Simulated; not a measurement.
Results of a calculation; reference values are marked as such.
Bk5+, configuration [Hg] 5f(5/2: 6, 7/2: 1) 6p(1/2: 2, 3/2: 3) (not the ground configuration). Level of theory: Dirac Kohn-Sham, PBE, spin-unpolarised, spherical densities, finite nucleus; Fermi nuclear charge, rms radius 5.82 fm (estimated from 0.836 A^(1/3) + 0.57 fm) (a radial shooting solver on a logarithmic mesh with Libxc functionals).

Radial electron density D(r) = 4 pi r^2 rho(r):

r (bohr)  D(r) (e/bohr)
0.002556          86.23
0.002976          98.59
0.003436          110.6
0.003969          122.3
0.004583          133.2
0.005336          143.1
0.006162          150.2
0.007117          154.4
0.008219          155.3
0.009492          153.0
0.01105           147.9
0.01276           141.9
0.01474           136.9
0.01702           135.2
0.01981           139.0
0.02288           148.6
0.02643           162.6
0.03052           177.3
0.03525           187.9
0.04103           189.6
0.04739           181.3
0.05473           167.6
0.06321           156.5
0.07358           156.1
0.08498           167.7
0.09814           182.3
0.1133            186.5
0.1309            172.2
0.1524            144.0
0.176             122.8
0.2032            120.3
0.2347            131.6
0.2733            138.0
0.3156            124.1
0.3645            95.11
0.4209            67.07
0.4861            51.62
0.5659            47.13
0.6535            44.86
0.7548            39.09
0.8717            30.86
1.015             22.91
1.172             17.30
1.353             12.87
1.563             8.889
1.805             5.369
2.102             2.609
2.427             1.070
2.803            0.3499
3.237           0.08777
3.768           0.01455
4.352          0.001841
5.026         0.0001558

D(r) has 4 maxima, at r = 0.00796, 0.0388, 0.110, 0.267 bohr, and minima at 0.0168, 0.0685, 0.192 bohr, inside which lie 2.10, 10.82, 30.22 electrons.

Time and hardware: the run behind this needed 0.19 s of wall time on one thread (processor not recorded).
